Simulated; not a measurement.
Results of a calculation; reference values are marked as such.
Ionisation of neutral mendelevium, [Rn] 5f13 7s2, to Md+, [Rn] 5f13 7s1, under several functionals. Scalar-relativistic Kohn-Sham, spin-unpolarised, spherical densities, finite nucleus; a radial shooting solver on a logarithmic mesh with Libxc functionals. Known Delta-SCF values: AM05 6.755 eV; SOGGA 6.684 eV. What does revPBE give, and what is its highest occupied eigenvalue?

Answer. 6.678 eV by Delta-SCF; the 7s eigenvalue is -3.999 eV. NIST: 6.6 eV (semi-empirical).

Beside tabulated values, note that spin-unpolarised runs miss the spin-polarisation part of the exchange energy of open shells, and scalar-relativistic runs lack spin-orbit coupling.

Cost: 10 timed runs behind this took 0.22 to 0.32 s of wall time each (median 0.28 s), on one thread (processor not recorded).
